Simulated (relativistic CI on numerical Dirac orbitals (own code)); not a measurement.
**Bk LXXXVIII: computed level list**

Method of calculation: Dirac-Coulomb-Breit CI, KLI orbitals optimised for each configuration, model QED, unscaled Slater integrals (own radial code, finite nucleus).

CI space (outside the closed core 1s2): 2s²2p⁶, 2s²2p⁵3s, 2s²2p⁵3p, 2s²2p⁵3d, 2s2p⁶3s, 2s2p⁶3p, 2s2p⁶3d, 2s²2p⁵4s, 2s²2p⁵4p, 2s²2p⁵4d, 2s²2p⁵4f, 2s²2p⁴3s², 2s²2p⁴3s3p, 2s²2p⁴3s3d, 2s²2p⁴3p², 2s²2p⁴3p3d. Levels of other configurations are missing.

```csv
No.,Configuration,Term,J,E (Ry),%,Landé g,jj configuration (%)
1,2s²2p⁶,¹S,0,0.00,100,,closed (100)
2,2s²2p⁵3s,³P°,2,1044.29,100,1.444,2p3/2^3 3s (100)
3,2s²2p⁵3s,¹P°,1,1045.24,67,1.098,2p3/2^3 3s (100)
4,2s²2p⁵3p,³D,2,1061.62,50,1.110,2p3/2^3 3p1/2 (100)
5,2s²2p⁵3p,³P,1,1061.64,50,1.439,2p3/2^3 3p1/2 (100)
6,2s²2p⁵3p,³D,3,1166.68,100,1.289,2p3/2^3 3p3/2 (100)
7,2s²2p⁵3p,¹P,1,1166.79,56,1.284,2p3/2^3 3p3/2 (100)
8,2s²2p⁵3p,³P,2,1168.16,67,1.289,2p3/2^3 3p3/2 (100)
9,2s²2p⁵3p,¹S,0,1174.47,65,,2p3/2^3 3p3/2 (100)
10,2s²2p⁵3d,³P°,0,1183.28,100,,2p3/2^3 3d3/2 (100)
11,2s²2p⁵3d,³F°,3,1183.93,54,1.022,2p3/2^3 3d3/2 (100)
12,2s²2p⁵3d,³P°,1,1184.22,59,1.068,2p3/2^3 3d3/2 (99)
13,2s²2p⁵3d,³D°,2,1185.02,54,1.026,2p3/2^3 3d3/2 (100)
14,2s²2p⁵3d,³F°,4,1205.68,100,1.212,2p3/2^3 3d5/2 (100)
15,2s²2p⁵3d,¹D°,2,1206.56,47,1.180,2p3/2^3 3d5/2 (100)
16,2s²2p⁵3d,³D°,3,1207.55,71,1.203,2p3/2^3 3d5/2 (100)
17,2s²2p⁵3d,¹P°,1,1210.32,62,1.060,2p3/2^3 3d5/2 (99)
18,2s²2p⁵3s,³P°,0,1418.88,100,,2p1/2 2p3/2^4 3s (100)
19,2s²2p⁵3s,³P°,1,1419.09,66,1.267,2p1/2 2p3/2^4 3s (100)
20,2s²2p⁵3p,³D,1,1435.24,74,0.600,2p1/2 2p3/2^4 3p1/2 (100)
21,2s²2p⁵3p,³P,0,1441.30,65,,2p1/2 2p3/2^4 3p1/2 (100)
22,2s2p⁶3s,³S,1,1474.66,100,1.935,2s 3s (100)
23,2s2p⁶3s,¹S,0,1479.04,100,,2s 3s (100)
24,2s2p⁶3p,³P°,1,1492.07,67,1.269,2s 3p1/2 (100)
25,2s2p⁶3p,³P°,0,1492.30,100,,2s 3p1/2 (100)
26,2s²2p⁵4s,³P°,2,1523.81,100,1.449,2p3/2^3 4s (100)
27,2s²2p⁵4s,¹P°,1,1524.16,67,1.093,2p3/2^3 4s (100)
28,2s²2p⁵4p,³D,2,1530.83,50,1.114,2p3/2^3 4p1/2 (100)
29,2s²2p⁵4p,³P,1,1530.87,50,1.433,2p3/2^3 4p1/2 (100)
30,2s²2p⁵3p,³D,2,1541.71,50,1.123,2p1/2 2p3/2^4 3p3/2 (100)
31,2s²2p⁵3p,³P,1,1541.84,50,1.490,2p1/2 2p3/2^4 3p3/2 (100)
32,2s²2p⁵3d,³F°,2,1558.74,75,0.723,2p1/2 2p3/2^4 3d3/2 (100)
33,2s²2p⁵3d,³D°,1,1560.70,50,0.825,2p1/2 2p3/2^4 3d3/2 (100)
34,2s²2p⁵4p,³D,3,1573.94,100,1.295,2p3/2^3 4p3/2 (100)
35,2s²2p⁵4p,¹P,1,1574.02,56,1.290,2p3/2^3 4p3/2 (100)
36,2s²2p⁵4p,³P,2,1574.50,67,1.295,2p3/2^3 4p3/2 (100)
37,2s²2p⁵4p,¹S,0,1576.66,66,,2p3/2^3 4p3/2 (100)
38,2s²2p⁵4d,³P°,0,1580.26,100,,2p3/2^3 4d3/2 (100)
39,2s²2p⁵4d,³F°,3,1580.38,49,1.032,2p3/2^3 4d3/2 (92)
40,2s²2p⁵4d,³P°,1,1580.59,58,1.065,2p3/2^3 4d3/2 (100)
41,2s²2p⁵4d,³D°,2,1580.74,44,1.089,2p3/2^3 4d3/2 (79)
42,2s²2p⁵3d,³P°,2,1581.38,37,1.219,2p1/2 2p3/2^4 3d5/2 (79)
43,2s²2p⁵3d,³F°,3,1581.60,41,1.071,2p1/2 2p3/2^4 3d5/2 (92)
44,2s²2p⁵4d,³F°,4,1589.89,100,1.218,2p3/2^3 4d5/2 (100)
45,2s²2p⁵4d,¹D°,2,1590.23,47,1.191,2p3/2^3 4d5/2 (100)
```

Energies count from the lowest computed level; ° marks odd parity. Filled j subshells are mostly left out of the jj labels.

The mean weight of the leading LS term, summed over parents, in these 45 levels is 69 %, and that of the leading jj configuration (from the same eigenvectors) 99 %, so jj coupling describes them better and the LS labels are nominal.

At this charge energies of transitions that change n are usually good to better than 1 %, and those within a shell (Δn = 0) to a few per cent.

LS names give the leading component of a level, which can be under half, so a name can repeat, a term be missing and a line seem to break the LS rules.

Timing: the calculation behind this took 0.49 s of wall time on one thread (processor not recorded).
